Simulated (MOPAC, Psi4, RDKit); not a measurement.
Conformational energy of C₆H₈OS, SMILES Oc1sc(CC)cc1. Scanned: dihedral C1–C2–C3–S8; all other coordinates were relaxed at GFN2-xTB. Points at φ and −φ are mirror images. Heavy atoms are numbered in the order of the SMILES CCc1ccc(O)s1, hydrogens after them in the order of the atoms that carry them; the mirror image has the same energies with the sign of each dihedral reversed.

Levels of theory: PM6, restricted, heats of formation // GFN2-xTB (MOPAC); MMFF94 // GFN2-xTB (RDKit); PBE-D3(BJ)/def2-SVP // GFN2-xTB (Psi4).

Energies relative to the lowest point of each profile, in kJ/mol:

```tsv
φ / °	PM6	MMFF94
-150	1.5	4.8
-135	1.5	3.3
-90	0.1	0.0
-75	0.0	1.2
-30	1.6	13.2
0	2.1	17.0
15	2.0	16.1
90	0.1	0.0
105	0.6	0.4
120	1.1	1.6
150	1.5	4.8
165	1.4	5.7
```

### Question
Predict the corresponding PBE-D3(BJ)/def2-SVP column.

### Answer
-150: 3.0; -135: 4.1; -90: 1.6; -75: 0.4; -30: 2.5; 0: 5.2; 15: 4.3; 90: 1.6; 105: 3.1; 120: 4.1; 150: 3.0; 165: 1.6 (kJ/mol).
